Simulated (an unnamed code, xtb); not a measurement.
# CH4AlNSn: which of two structures lies lower

Structure a: a singlet given by its coordinates. Structure b: a singlet given by its coordinates. Both are isolated molecules in the gas phase, relaxed with PBE0-D3(BJ)/def2-SVP.

a (Å):

```yaml
atoms:
  - { symbol: C, position_ang: [1.1509, -1.4572, -0.0266] }
  - { symbol: Al, position_ang: [1.4485, 0.1916, 1.3144] }
  - { symbol: N, position_ang: [0.8467, -1.5881, 1.2865] }
  - { symbol: Sn, position_ang: [0.8759, 0.3151, -1.2929] }
  - { symbol: H, position_ang: [1.1561, -2.4390, 1.7534] }
  - { symbol: H, position_ang: [1.6953, -2.2829, -0.5221] }
  - { symbol: H, position_ang: [2.3457, 0.7344, 2.4900] }
  - { symbol: H, position_ang: [0.1201, 0.9300, 0.5230] }
```

Close contacts (Å): C1–Al2 2.15, C1–N3 1.35, C1–Sn4 2.20, Al2–N3 1.88, Al2–Sn4 2.67, C1–H6 1.11, Al2–H7 1.58, Al2–H8 1.71, N3–H5 1.02, Sn4–H8 2.06.

b (Å):

```xyz
8

C    -0.0923    2.4496    0.7373
Al   -0.4697    0.0909   -1.0386
N    -0.0870    1.2769    0.2204
Sn   -1.6578    2.4565   -1.4952
H     0.6859    3.2026    0.4969
H    -0.8045    2.7388    1.5357
H     0.0522   -1.4030   -1.0106
H    -0.1497    2.8958   -2.3509
```

Close contacts (Å): C1–N3 1.28, C1–Sn4 2.73, Al2–N3 1.77, Al2–Sn4 2.69, N3–Sn4 2.61, C1–H5 1.11, C1–H6 1.11, Al2–H7 1.58, Sn4–H8 1.79.

Energies in hartree; the thermal terms are from PBE0-D3(BJ)/def2-SVP harmonic frequencies (ideal gas, rigid rotor, one conformer each, 298.15 K, 1 atm) and include the zero-point energy:

```
                              a           b
E, CCSD(T)/def2-SVP  −550.241504  −550.239112
    E, MP2/def2-SVP  −550.183141  −550.177258
  E, MP2/def2-TZVPP  −550.691409  −550.681851
  zero-point energy     0.045046     0.043029
       H(298 K) − E     0.051551     0.050477
       G(298 K) − E     0.014918     0.011606
```

Question: Correct the CCSD(T) difference for the basis set by the MP2 change, then work out ΔE, ΔE₀, ΔH and ΔG for a → b in kcal/mol (1 Eh = 627.51 kcal/mol) and the equilibrium ratio [b]/[a].

Answer: 1. Differences b − a: CCSD(T) +0.002392, MP2 in the small set +0.005883, MP2 in the large set +0.009558 Eh.
2. ΔE = +0.002392 + (+0.009558 − (+0.005883)) = +0.006067 Eh = +3.81 kcal/mol.
3. ΔE₀ = ΔE + ΔZPE = +0.006067 + (−0.002017) Eh = +2.54 kcal/mol.
4. ΔH = ΔE + (−0.001074) Eh = +3.13 kcal/mol.
5. ΔG = ΔE + (−0.003312) Eh = +1.73 kcal/mol, so ΔS = (ΔH − ΔG)/T = +19.7 J/(mol K).
6. kT = 0.9442 mEh, so K = [b]/[a] = exp(−ΔG/kT) = exp(−2.92) ≈ 0.054.

Structure a is favoured at this temperature. An error of 1 kcal/mol in ΔG would change K by a factor of 5.4. HF/def2-SVP gave ΔE the other sign. Mirror images and further conformers aren't counted.

Other levels gave ΔE = +3.5 (PBE0-D3(BJ)/def2-SVP); −6.5 (HF/def2-SVP); +3.7 (MP2/def2-SVP); +1.5 (CCSD(T)/def2-SVP) kcal/mol. The correlated steps freeze 11 core orbitals; the filled d shell of Sn is correlated, in a basis made for valence electrons. Atoms past krypton carry core potentials in the def2 sets, without spin–orbit terms. Programs: unnamed code.

Hardware: one thread of AMD EPYC (Zen 3). The unnamed code was a development build.
